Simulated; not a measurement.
Ionisation ladder of nobelium, from No44+ to No65+. Each ion is in the ground configuration listed by NIST, and IE = E(next ion) - E(this ion). All-electron calculation, Dirac Kohn-Sham, exchange-only PBE, spin-unpolarised, spherical densities, finite nucleus; open shells fill j = l - 1/2 first; Fermi nuclear charge, rms radius 5.9 fm (estimated from 0.836 A^(1/3) + 0.57 fm). Program: a radial shooting solver on a logarithmic mesh with Libxc functionals.

| species | configuration | E (hartree) | IE, Delta-SCF (eV) | -e(HOMO) (eV) | HOMO | <r> HOMO (bohr) | IE, NIST (eV) | kind | error (eV) |
|---|---|---|---|---|---|---|---|---|---|
| No44+ | [Kr] 4d10 4f12 | -35648.4547 | 2233.6 | 2193.9 | 4f7/2 | 0.278 | 2110 | theory | +123.6 |
| No45+ | [Kr] 4d10 4f11 | -35566.3731 | 2313.5 | 2273.4 | 4f7/2 | 0.276 | 2200 | theory | +113.5 |
| No46+ | [Kr] 4d10 4f10 | -35481.3538 | 2394.5 | 2353.8 | 4f7/2 | 0.274 | 2290 | theory | +104.5 |
| No47+ | [Kr] 4d10 4f9 | -35393.3589 | 2476.5 | 2435.3 | 4f7/2 | 0.272 | 2380 | theory | +96.5 |
| No48+ | [Kr] 4d10 4f8 | -35302.3509 | 2559.5 | 2517.8 | 4f7/2 | 0.269 | 2470 | theory | +89.5 |
| No49+ | [Kr] 4d10 4f7 | -35208.2925 | 2643.5 | 2601.3 | 4f7/2 | 0.267 | 2570 | theory | +73.5 |
| No50+ | [Kr] 4d10 4f6 | -35111.1469 | 2755.9 | 2712.7 | 4f5/2 | 0.261 | 2680 | theory | +75.9 |
| No51+ | [Kr] 4d10 4f5 | -35009.8687 | 2843.0 | 2799.3 | 4f5/2 | 0.259 | 2760 | theory | +83.0 |
| No52+ | [Kr] 4d10 4f4 | -34905.3900 | 2931.1 | 2886.9 | 4f5/2 | 0.257 | 2860 | theory | +71.1 |
| No53+ | [Kr] 4d10 4f3 | -34797.6738 | 3020.2 | 2975.5 | 4f5/2 | 0.255 | 2950 | theory | +70.2 |
| No54+ | [Kr] 4d10 4f2 | -34686.6835 | 3110.3 | 3065.1 | 4f5/2 | 0.253 | 3050 | theory | +60.3 |
| No55+ | [Kr] 4d10 4f1 | -34572.3825 | 3201.4 | 3155.7 | 4f5/2 | 0.251 | 3140 | theory | +61.4 |
| No56+ | [Kr] 4d10 | -34454.7348 | 3626.8 | 3585.4 | 4d5/2 | 0.277 | 3627 | theory | -0.2 |
| No57+ | [Kr] 4d9 | -34321.4507 | 3710.1 | 3668.4 | 4d5/2 | 0.276 | 3705 | theory | +5.1 |
| No58+ | [Kr] 4d8 | -34185.1081 | 3793.9 | 3751.9 | 4d5/2 | 0.274 | 3790 | theory | +3.9 |
| No59+ | [Kr] 4d7 | -34045.6861 | 3878.2 | 3835.9 | 4d5/2 | 0.273 | 3878 | theory | +0.2 |
| No60+ | [Kr] 4d6 | -33903.1646 | 3963.1 | 3920.6 | 4d5/2 | 0.272 | 3962 | theory | +1.1 |
| No61+ | [Kr] 4d5 | -33757.5233 | 4048.5 | 4005.7 | 4d5/2 | 0.270 | 4045 | theory | +3.5 |
| No62+ | [Kr] 4d4 | -33608.7427 | 4237.8 | 4193.5 | 4d3/2 | 0.261 | 4234 | theory | +3.8 |
| No63+ | [Kr] 4d3 | -33453.0055 | 4326.7 | 4282.2 | 4d3/2 | 0.260 | 4320 | theory | +6.7 |
| No64+ | [Kr] 4d2 | -33294.0005 | 4416.2 | 4371.4 | 4d3/2 | 0.259 | 4413 | theory | +3.2 |
| No65+ | [Kr] 4d1 | -33131.7085 | 4506.1 | 4461.1 | 4d3/2 | 0.258 | 4500 | theory | +6.1 |

Reference values: NIST Atomic Spectra Database (exp. = measured, semi-emp. = semi-empirical, theory = theoretical value adopted there). The ionisation energy per charge of the ion left behind rises most, in proportion, at No56+ ([Kr] 4d10), from 57.167 to 63.629 eV. Spin polarisation and multiplet splitting are left out, so open shells lie too high by an amount that depends on their filling.

Beside tabulated values, note that spin-unpolarised runs miss the spin-polarisation part of the exchange energy of open shells.

Time and hardware: 23 timed runs behind this took 0.09 to 0.13 s of wall time each (median 0.11 s), on one thread (processor not recorded).
